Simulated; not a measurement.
Results of a calculation; reference values are marked as such.
Species: Ca3+. Configuration: [Ne] 3s2 3p(1/2: 2, 3/2: 3). Code: a radial shooting solver on a logarithmic mesh with Libxc functionals. Model: Dirac Kohn-Sham, PBE, spin-unpolarised, spherical densities, finite nucleus; Fermi nuclear charge, rms radius 3.4776 fm.

Unscreened Slater integrals over Kohn-Sham orbitals (eV). Large and small components are both included.

| integral | value |
|---|---|
| F0(3p3/2,3p3/2) | 20.325 |
| F2(3p3/2,3p3/2) | 10.288 |
| F0(3p3/2,3p1/2) | 20.380 |
| G2(3p3/2,3p1/2) | 10.312 |
| F0(3p3/2,3s1/2) | 21.023 |
| G1(3p3/2,3s1/2) | 14.030 |
| F0(3p3/2,2p3/2) | 27.545 |
| F2(3p3/2,2p3/2) | 5.2653 |
| G0(3p3/2,2p3/2) | 2.0948 |
| G2(3p3/2,2p3/2) | 2.1504 |
| F0(3p1/2,3p1/2) | 20.435 |
| F0(3p1/2,3s1/2) | 21.083 |
| G1(3p1/2,3s1/2) | 14.074 |
| F0(3p1/2,2p3/2) | 27.680 |
| G2(3p1/2,2p3/2) | 2.1526 |
| F0(3s1/2,3s1/2) | 21.804 |
| F0(3s1/2,2p3/2) | 28.918 |
| G1(3s1/2,2p3/2) | 2.3374 |
| F0(2p3/2,2p3/2) | 75.885 |
| F2(2p3/2,2p3/2) | 35.479 |

Cost: the run behind this took 0.08 s (wall time) on one thread (processor not recorded).
